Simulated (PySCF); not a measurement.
## C9H7: g tensor and hyperfine couplings

Species: C₉H₇ (doublet state).
Structure used (GFN2-xTB), in Å, numbered top down from 1:
```xyz
16
C9H7 angstrom
C      1.6801   -2.7314   -2.0800
C      1.2782   -1.7512   -1.4539
C      0.7921   -0.7527   -0.7696
C      0.4022    0.3243   -0.1136
C      1.2373    1.4737   -0.1636
C      1.9743    2.4193   -0.2364
C     -0.8466    0.3804    0.6568
C     -1.2046    1.4813    1.3134
C     -1.6690   -0.8718    0.6487
H      2.0707   -3.5321   -2.6310
H      2.6067    3.2547   -0.2902
H     -2.1190    1.5258    1.8805
H     -0.5963    2.3698    1.3037
H     -1.0963   -1.7013    1.0639
H     -2.5764   -0.7415    1.2324
H     -1.9408   -1.1383   -0.3726
```

The hyperfine couplings belong to this conformer and change with its torsions.

The species is `C(/[C]=C(/C(C)=C)C#C)#C` [radical].

Method: UKS B3LYP, pcH-1 on C H, non-relativistic, mean-field spin-orbit, GIAO in PySCF 2.14.0. The structure is a single GFN2-xTB conformer in the gas phase; no vibrational or solvent corrections. The geometry wasn't refined by DFT: couplings that depend on bond lengths, twists or pyramidal angles can differ widely from those at the functional's own minimum. Stability of the SCF solution: not tested. ⟨S²⟩ is 0.788 where a pure state has 0.75.

```
g1, g2, g3 : 2.00157, 2.00223, 2.00284
g_iso      : 2.00221
Form of g  : rhombic: the two nearest values differ by 48 % of g3 − g1
⟨S²⟩       : 0.7882 (exact 0.7500)
```

Hyperfine couplings atom by atom, in MHz; T1 to T3 are the principal values of the dipolar part; ρ(0) is the spin density at the nucleus:

```json
{"atom": "C1", "isotope": "13C", "a_iso": "58.3", "T1": "-55.6", "T2": "-29.8", "T3": "85.4", "Mulliken spin population": "0.67", "ρ(0) (bohr⁻³)": "0.0519"}
{"atom": "C2", "isotope": "13C", "a_iso": "-77.4", "T1": "-22.1", "T2": "-4.3", "T3": "26.4", "Mulliken spin population": "-0.30", "ρ(0) (bohr⁻³)": "-0.0689"}
{"atom": "C3", "isotope": "13C", "a_iso": "70.8", "T1": "-67.5", "T2": "-43.2", "T3": "110.7", "Mulliken spin population": "0.76", "ρ(0) (bohr⁻³)": "0.0630"}
{"atom": "C4", "isotope": "13C", "a_iso": "-39.3", "T1": "-17.4", "T2": "6.8", "T3": "10.6", "Mulliken spin population": "-0.15", "ρ(0) (bohr⁻³)": "-0.0349"}
{"atom": "C5", "isotope": "13C", "a_iso": "75.3", "T1": "-4.4", "T2": "-0.1", "T3": "4.5", "Mulliken spin population": "0.04", "ρ(0) (bohr⁻³)": "0.0670"}
{"atom": "C6", "isotope": "13C", "a_iso": "4.4", "T1": "-8.8", "T2": "1.9", "T3": "6.9", "Mulliken spin population": "-0.02", "ρ(0) (bohr⁻³)": "0.0039"}
{"atom": "C7", "isotope": "13C", "a_iso": "47.1", "T1": "-5.4", "T2": "0.5", "T3": "4.9", "Mulliken spin population": "0.07", "ρ(0) (bohr⁻³)": "0.0419"}
{"atom": "C8", "isotope": "13C", "a_iso": "-3.1", "T1": "-9.2", "T2": "3.7", "T3": "5.6", "Mulliken spin population": "-0.06", "ρ(0) (bohr⁻³)": "-0.0027"}
{"atom": "C9", "isotope": "13C", "a_iso": "1.2", "T1": "-0.9", "T2": "-0.3", "T3": "1.2", "Mulliken spin population": "0.00", "ρ(0) (bohr⁻³)": "0.0010"}
{"atom": "H10", "isotope": "1H", "a_iso": "-51.8", "T1": "-22.7", "T2": "-3.6", "T3": "26.3", "Mulliken spin population": "-0.03", "ρ(0) (bohr⁻³)": "-0.0116"}
{"atom": "H11", "isotope": "1H", "a_iso": "2.0", "T1": "-1.7", "T2": "0.2", "T3": "1.5", "Mulliken spin population": "0.00", "ρ(0) (bohr⁻³)": "0.0005"}
{"atom": "H12", "isotope": "1H", "a_iso": "8.2", "T1": "-1.4", "T2": "-0.9", "T3": "2.3", "Mulliken spin population": "0.00", "ρ(0) (bohr⁻³)": "0.0018"}
{"atom": "H13", "isotope": "1H", "a_iso": "4.3", "T1": "-2.3", "T2": "-1.0", "T3": "3.4", "Mulliken spin population": "0.00", "ρ(0) (bohr⁻³)": "0.0010"}
{"atom": "H14", "isotope": "1H", "a_iso": "3.7", "T1": "-3.0", "T2": "-2.2", "T3": "5.2", "Mulliken spin population": "0.00", "ρ(0) (bohr⁻³)": "0.0008"}
{"atom": "H15", "isotope": "1H", "a_iso": "1.6", "T1": "-1.2", "T2": "-1.1", "T3": "2.3", "Mulliken spin population": "0.00", "ρ(0) (bohr⁻³)": "0.0004"}
{"atom": "H16", "isotope": "1H", "a_iso": "3.7", "T1": "-3.0", "T2": "-2.2", "T3": "5.2", "Mulliken spin population": "0.00", "ρ(0) (bohr⁻³)": "0.0008"}
```

The largest Mulliken spin populations are on C3 (+0.76), C1 (+0.67), C2 (-0.30) and C4 (-0.15). The positive populations add up to 1.55 and the negative ones to -0.55, together 2S = 1.

Under fast tumbling the dipolar parts average out, and these isotropic splittings remain: 1 × 1H (H10, I = 1/2, 2 lines) with 1.85 mT, 1 × 1H (H12, I = 1/2, 2 lines) with 0.29 mT, 1 × 1H (H13, I = 1/2, 2 lines) with 0.15 mT, 3 × 1H (H14/H15/H16, I = 1/2, 4 lines) with 0.11 mT and 1 × 1H (H11, I = 1/2, 2 lines) with 0.07 mT.

Means are taken over nuclei equivalent by connectivity, which assumes that they swap fast.

The 13C coupling of C2 (-77.4 MHz) shows only in satellite lines or after enrichment, since that isotope makes up about 1.07 % of natural carbon.

Run time: the PySCF run behind this (16 atoms in its input) took 1.7 min of wall time on one thread of Arm Neoverse V2, with a peak memory of 0.98 GiB. The host was shared with other jobs, which can slow a run.
